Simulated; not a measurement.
Reactions of `[OH][Ga]([F])[CH2][SiH3]`.

Calculated with an electronic-structure code (gas phase, PBE0-D4/def2-TZVP geometries, no zero-point term in ΔE). CBS: MP2 limit from def2 TZ/QZ plus the TZ coupled-cluster correction, frozen cores. Double bonds are as drawn, so ΔE can hold a change between cis and trans. DFT in def2-TZVPP. For Ga outer-core shells are correlated without core-valence functions, which leaves a few kJ/mol of doubt a bond. Scalar relativity is left out up to krypton. One conformer a species, not always the lowest.

```json
{"reaction": "`[OH][Ga]([F])[CH2][SiH3]` + `F[SiH]1C=C1` → `[OH][GaH][CH2][SiH3]` + `F[Si]1(F)C=C1`", "ωB97M-V (kJ/mol)": "-43", "CCSD(T)/CBS(def2) (kJ/mol)": "-43"}
{"reaction": "`[OH][Ga]([F])[CH2][SiH3]` + `[SH][GaH2]` → `[OH][Ga]([F])[SH]` + `[SiH3][CH2][GaH2]`", "ωB97M-V (kJ/mol)": "22", "CCSD(T)/CBS(def2) (kJ/mol)": "23"}
{"reaction": "`[OH][Ga]([F])[CH2][SiH3]` + `O/C=C/[SiH2]O` → `O[SiH2]/C=C/[SiH3]` + `O[CH2][Ga]([OH])[F]`", "ωB97M-V (kJ/mol)": "83", "CCSD(T)/CBS(def2) (kJ/mol)": "82"}
{"reaction": "`[OH][Ga]([F])[CH2][SiH3]` + `CO[SiH](Cl)Cl` → `[SiH3]O[SiH](Cl)Cl` + `C[CH2][Ga]([OH])[F]`", "ωB97M-V (kJ/mol)": "-133", "CCSD(T)/CBS(def2) (kJ/mol)": "-138"}
```

Largest T1 diagnostic: 0.014, for `[OH][Ga]([F])[SH]`.

Wall times of runs on species here (5 to 13 atoms): PBE0-D4/def2-TZVPP single point (13 runs), 1.4 to 12 s each; PBE0-D4/def2-TZVP vibrational analysis (8 runs), 30 s to 6.1 min each. They ran on 2 to 4 threads of various AMD EPYC, Arm Neoverse and Intel Xeon processors (where recorded). Some hosts were shared with other jobs. The program was a development build.
